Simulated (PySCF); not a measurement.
Computed shifts of a molecule C3H7BF2O, PBE/pcSseg-1 (PySCF), GIAO, gas phase, methyl protons averaged, each fluorine listed separately with no averaging over bond rotation, in ppm (number of nuclei): ¹³C: 71.5 (1), 61.5 (1), 15.7 (1). ¹⁹F: -89.4 (1), -100.5 (1). ¹H: 3.68 (3), 3.38 (1), 1.54 (3). References: ¹³C against TMS (σ = 182.0 ppm); ¹⁷O against H2O (σ = 334.3 ppm); ¹¹B against BF3 (σ = 83.9 ppm); ¹⁹F against CFCl3 (σ = 133.6 ppm); ¹H against TMS (σ = 31.49 ppm), references at their B3LYP-D3(BJ)/def2-TZVP geometries, non-relativistic. The structure is a stationary point at B3LYP-D3(BJ)/def2-SVP. The values are those of a single conformer.

Q: Which molecule gave these data?
A) COCCB(F)F
B) CB(F)[C@H](F)CO
C) CO[C@H](C)B(F)F
D) CC[C@@H](F)B(O)F

A: C, CO[C@H](C)B(F)F
